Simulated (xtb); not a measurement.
xtb input (GFN2-xTB):

```bash
xtb mol.xyz --gfn 2 --ohess tight --chrg 0 --uhf 1
```
mol.xyz:
```
17

C     -0.91336908    -0.35340580     0.25640952
C     -1.28453034     0.96028579    -0.45740577
C     -1.54614422    -1.52364060    -0.54676999
C      0.66359549    -0.57498449     0.33156963
C      1.37850495     0.47142905     1.07265985
C      2.25077812     1.30701743     0.58938127
H     -2.31867495     1.07758899    -0.58555975
H     -0.88379420     1.80899318     0.16384039
H     -0.77964002     1.02543777    -1.45582183
H     -2.61910820    -1.44974517    -0.62101425
H     -1.28524827    -2.52308755    -0.09989663
H     -1.13092819    -1.57376340    -1.57808912
H      0.82073552    -1.54194927     0.84561722
H      1.05886580    -0.66373344    -0.64755544
H      1.15991170     0.52636015     2.13971015
H      2.78652133     1.98722874     1.15575039
H      2.48667928     1.24842760    -0.48575885
```

Output:

```
           -------------------------------------------------
          |                Calculation Setup                |
           -------------------------------------------------

           -------------------------------------------------
          |                 G F N 2 - x T B                 |
           -------------------------------------------------

        Reference                      10.1021/acs.jctc.8b01176
      * Hamiltonian:
        H0-scaling (s, p, d)           1.850000    2.230000    2.230000
        zeta-weighting                 0.500000
      * Dispersion:
        s8                             2.700000
        a1                             0.520000
        a2                             5.000000
        s9                             5.000000
      * Repulsion:
        kExp                           1.500000    1.000000
        rExp                           1.000000
      * Coulomb:
        alpha                          2.000000
        third order                    shell-resolved
        anisotropic                    true
        a3                             3.000000
        a5                             4.000000
        cn-shift                       1.200000
        cn-exp                         4.000000
        max-rad                        5.000000

          ...................................................
          :                      SETUP                      :
          :.................................................:
          :  # basis functions                  35          :
          :  # atomic orbitals                  35          :
          :  # shells                           23          :
          :  # electrons                        35          :
          :  max. iterations                   250          :
          :  Hamiltonian                  GFN2-xTB          :
          :  restarted?                      false          :
          :  GBSA solvation                  false          :
          :  PC potential                    false          :
          :  electronic temp.          300.0000000     K    :
          :  accuracy                    1.0000000          :
          :  -> integral cutoff          0.2500000E+02      :
          :  -> integral neglect         0.1000000E-07      :
          :  -> SCF convergence          0.1000000E-05 Eh   :
          :  -> wf. convergence          0.1000000E-03 e    :
          :  Broyden damping             0.4000000          :
          :  net charge                          0          :
          :  unpaired electrons                  1          :
          ...................................................

 iter      E             dE          RMSdq      gap      omega  full diag
   1    -18.5924196 -0.185924E+02  0.306E+00    3.63       0.0  T
   2    -18.6227420 -0.303224E-01  0.170E+00    3.53       1.0  T
   3    -18.6214968  0.124518E-02  0.831E-01    3.32       1.0  T
   4    -18.6232044 -0.170752E-02  0.434E-01    3.40       1.0  T
   5    -18.6249602 -0.175584E-02  0.630E-02    3.40       1.0  T
   6    -18.6249623 -0.210694E-05  0.310E-02    3.40       1.0  T
[...]
 projected vibrational frequencies (cm⁻¹)
eigval :       -0.00    -0.00    -0.00     0.00     0.00     0.00
Molecule has no symmetry elements
It seems to be the C1 point group
eigval :      -21.60    60.71    71.65    78.98   178.59   316.93
eigval :      350.10   376.90   441.29   631.14   823.05   876.82
eigval :      905.53   941.14   959.58   989.21  1012.21  1021.08
eigval :     1037.91  1068.61  1172.52  1254.24  1287.38  1302.88
eigval :     1317.47  1395.11  1406.85  1411.82  1461.73  1467.42
eigval :     1477.41  1479.59  1492.48  1691.86  2874.83  2884.80
eigval :     2950.83  2959.77  2976.09  2987.45  3020.77  3034.62
eigval :     3058.00  3093.86  3116.31
 reduced masses (amu)
   1: 10.04   2:  9.05   3: 10.00   4:  9.43   5: 10.52   6:  9.81   7:  3.07   8:  5.36
   9:  5.59  10:  5.68  11:  7.37  12:  8.59  13:  8.47  14:  7.37  15:  6.32  16:  5.89
  17:  9.63  18:  4.02  19:  3.94  20:  7.20  21:  3.01  22:  4.14  23:  2.07  24:  5.33
  25:  4.49  26:  5.42  27:  5.31  28:  3.26  29:  3.17  30:  9.79  31:  8.86  32:  3.02
  33:  2.81  34:  2.27  35:  2.21  36:  1.82  37:  1.63  38:  1.59  39:  1.74  40: 11.11
  41:  1.76  42:  1.77  43:  1.71  44:  1.74  45:  1.63  46:  1.61  47:  1.70  48:  1.70
  49:  1.81  50:  1.51  51:  2.10
 IR intensities (km·mol⁻¹)
   1:  0.04   2:  0.02   3:  0.02   4:  0.03   5:  0.00   6:  0.00   7:  0.18   8:  0.39
   9:  0.03  10:  0.61  11:  1.12  12: 13.32  13:  2.98  14:  6.62  15:  0.22  16:  3.49
  17:  0.38  18: 20.64  19:  0.95  20:  3.18  21:  0.84  22:  0.83  23: 12.10  24:  1.98
  25:  2.26  26:  2.36  27:  7.79  28:  0.53  29:  7.36  30: 38.79  31: 24.61  32:  4.57
  33:  2.17  34:  4.96  35:  0.56  36:  0.27  37:  3.16  38:  1.86  39:  3.10  40: 45.68
  41: 22.37  42: 46.96  43: 41.20  44: 35.97  45: 24.47  46: 56.85  47: 38.46  48: 31.80
  49: 40.32  50: 20.11  51: 63.57
 Raman intensities (Ä⁴*amu⁻¹)
   1:  0.00   2:  0.00   3:  0.00   4:  0.00   5:  0.00   6:  0.00   7:  0.00   8:  0.00
   9:  0.00  10:  0.00  11:  0.00  12:  0.00  13:  0.00  14:  0.00  15:  0.00  16:  0.00
  17:  0.00  18:  0.00  19:  0.00  20:  0.00  21:  0.00  22:  0.00  23:  0.00  24:  0.00
  25:  0.00  26:  0.00  27:  0.00  28:  0.00  29:  0.00  30:  0.00  31:  0.00  32:  0.00
  33:  0.00  34:  0.00  35:  0.00  36:  0.00  37:  0.00  38:  0.00  39:  0.00  40:  0.00
  41:  0.00  42:  0.00  43:  0.00  44:  0.00  45:  0.00  46:  0.00  47:  0.00  48:  0.00
  49:  0.00  50:  0.00  51:  0.00
 output can be read by thermo (or use thermo option).
 writing <g98.out> molden fake output.
 recommended (thermochemical) frequency scaling factor: 1.0
           -------------------------------------------------
          |             Thermodynamic Functions             |
           -------------------------------------------------

c1  symmetry found (for desy threshold:  0.10E+00) used in thermo

          ...................................................
          :                      SETUP                      :
          :.................................................:
          :  # frequencies                          44      :
          :  # imaginary freq.                       1      :
          :  linear?                             false      :
          :  only rotor calc.                    false      :
          :  symmetry                               c1      :
          :  rotational number                       1      :
          :  scaling factor                  1.0000000      :
          :  rotor cutoff                   50.0000000 cm⁻¹ :
          :  imag. cutoff                  -20.0000000 cm⁻¹ :
          :.................................................:

    mode    ω/cm⁻¹     T·S(HO)/kcal·mol⁻¹    T·S(FR)/kcal·mol⁻¹   T·S(vib)
   ------------------------------------------------------------------------
       1     60.71    -1.32196 ( 68.49%)    -0.99861 ( 31.51%)    -1.22008
       2     71.65    -1.22467 ( 80.83%)    -0.94961 ( 19.17%)    -1.17194
       3     78.98    -1.16757 ( 86.16%)    -0.92078 ( 13.84%)    -1.13342
       4    178.59    -0.69860 ( 99.39%)    -0.67927 (  0.61%)    -0.69848
   ------------------------------------------------------------------------

   temp. (K)  partition function   enthalpy   heat capacity  entropy
Note: The following floating-point exceptions are signalling: IEEE_UNDERFLOW_FLAG IEEE_DENORMAL
normal termination of xtb
                                   cal/mol     cal/K/mol   cal/K/mol   J/K/mol
 298.15  VIB   185.                 3162.144     20.078     20.349
         ROT  0.172E+06              888.752      2.981     26.943
         INT  0.319E+08             4050.897     23.059     47.292
         TR   0.734E+27             1481.254      4.968     39.150
         TOT                        5532.1505    28.0274    86.4423   361.6747

       T/K    H(0)-H(T)+PV         H(T)/Eh          T*S/Eh         G(T)/Eh
   ------------------------------------------------------------------------
    298.15    0.881604E-02    0.156253E+00    0.410715E-01    0.115182E+00
   ------------------------------------------------------------------------

         :::::::::::::::::::::::::::::::::::::::::::::::::::::
         ::                  THERMODYNAMIC                  ::
         :::::::::::::::::::::::::::::::::::::::::::::::::::::
         :: total free energy         -18.237149290696 Eh   ::
         ::.................................................::
         :: total energy              -18.352331101871 Eh   ::
         :: zero point energy           0.147437302755 Eh   ::
         :: G(RRHO) w/o ZPVE           -0.032255491580 Eh   ::
         :: G(RRHO) contrib.            0.115181811176 Eh   ::
         :::::::::::::::::::::::::::::::::::::::::::::::::::::
imag cut-off (cm-1) :    5.00
 found            1  significant imaginary frequency
 writing imag mode distorted coords to xtbhess.xyz
 for further optimization.

optimized geometry written to: xtbopt.xyz

           -------------------------------------------------
          | TOTAL ENERGY              -18.352331101871 Eh   |
          | TOTAL ENTHALPY            -18.196077756064 Eh   |
          | TOTAL FREE ENERGY         -18.237149290696 Eh   |
          | GRADIENT NORM               0.000150996407 Eh/α |
          | HOMO-LUMO GAP               2.450820208058 eV   |
           -------------------------------------------------

------------------------------------------------------------------------
------------------------------------------------------------------------
 total:
 SCF:
 ANC optimizer:
 analytical hessian:
```
